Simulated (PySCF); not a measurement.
Ligands exchanged one at a time, In OCH3-N(CH3)2. Isolated molecules, 0 K electronic values unless said otherwise. One relaxed conformer stands for each flexible species; it need not be the lowest. Strings in code marks are SMILES.

The S1–T1 gap (TDA) from two functionals at the same geometries (PBE0-D4/def2-SVP), both in PySCF: PBE-D3(BJ)/def2-TZVP and B3LYP-D3(BJ)/def2-TZVP. B3LYP has the VWN-RPA correlation part, as in Gaussian. Excitations are Tamm–Dancoff values on a coarser integration grid. The basis has no diffuse functions, so Rydberg states are missing or too high.

```
species                                                          B3LYP-D3(BJ)/def2-TZVP (eV)
---------------------------------------------------------------  ---------------------------
0 of 3 OCH3 replaced by N(CH3)2 (`C[O][In]([O]C)[O]C`)                                  0.31
1 of 3 OCH3 replaced by N(CH3)2 (`[O](C)[In]([N](C)C)[O]C`)                             0.38
2 of 3 OCH3 replaced by N(CH3)2 (`C[N]([In]([O]C)[N](C)C)C`)                            0.38
3 of 3 OCH3 replaced by N(CH3)2 (`C[N](C)[In]([N](C)C)[N](C)C`)                         0.37
```

Question: What does PBE-D3(BJ)/def2-TZVP give for each?

Answer: 
- 0 of 3 OCH3 replaced by N(CH3)2 (`C[O][In]([O]C)[O]C`): 0.27
- 1 of 3 OCH3 replaced by N(CH3)2 (`[O](C)[In]([N](C)C)[O]C`): 0.34
- 2 of 3 OCH3 replaced by N(CH3)2 (`C[N]([In]([O]C)[N](C)C)C`): 0.33
- 3 of 3 OCH3 replaced by N(CH3)2 (`C[N](C)[In]([N](C)C)[N](C)C`): 0.32
Over these rows, drawn at random from the members with no instability flagged (it was tested for open shells, ions and some series alone), PBE minus B3LYP-D3(BJ): mean -0.04 eV, from -0.05 eV to -0.04 eV.
